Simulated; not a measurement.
Values are calculated unless marked as measured or tabulated.
Lr4+, configuration [Rn] 5f12 7p1 (not the ground configuration). Code: a radial shooting solver on a logarithmic mesh with Libxc functionals. Model: Dirac Kohn-Sham, OLYP, spin-unpolarised, spherical densities, finite nucleus; open shells fill j = l - 1/2 first; Fermi nuclear charge, rms radius 5.95 fm (estimated from 0.836 A^(1/3) + 0.57 fm).

Normalised radial functions P(r) = r R(r) (large component), r in bohr:

r           6s1/2    6p3/2
0.002362   0.1503   0.0093
0.003253   0.1610   0.0161
0.004443   0.1609   0.0269
0.006119   0.1424   0.0445
0.00836    0.0984   0.0700
0.01151    0.0212   0.1060
0.01573   -0.0807   0.1477
0.02166   -0.1863   0.1851
0.02959   -0.2364   0.1908
0.04075   -0.1640   0.1288
0.05567    0.0477  -0.0166
0.07666    0.2864  -0.1992
0.1047     0.2834  -0.2568
0.1442    -0.0898  -0.0468
0.197     -0.4428   0.2865
0.2714    -0.1810   0.3053
0.3707     0.4875  -0.1607
0.5105     0.5199  -0.5305
0.6974    -0.3582  -0.1563
0.9605    -1.0974   0.6309
1.312     -0.9743   0.9933
1.807     -0.4402   0.7425
2.469     -0.1058   0.3176
3.4       -0.0110   0.0703
4.644     -0.0004   0.0073
6.396     0.0000   0.0002
8.738     0.0000   0.0000

6s1/2: eigenvalue -120.57 eV, 5 radial nodes at r = 0.0124, 0.0525, 0.136, 0.296, 0.625 bohr, <r> = 1.14 bohr, 90 % of the charge inside 1.62 bohr. 6p3/2: eigenvalue -72.037 eV, 4 radial nodes at r = 0.0541, 0.151, 0.339, 0.744 bohr, <r> = 1.47 bohr, 90 % of the charge inside 2.09 bohr.

The run behind this needed 0.22 s of wall time on one thread (processor not recorded).
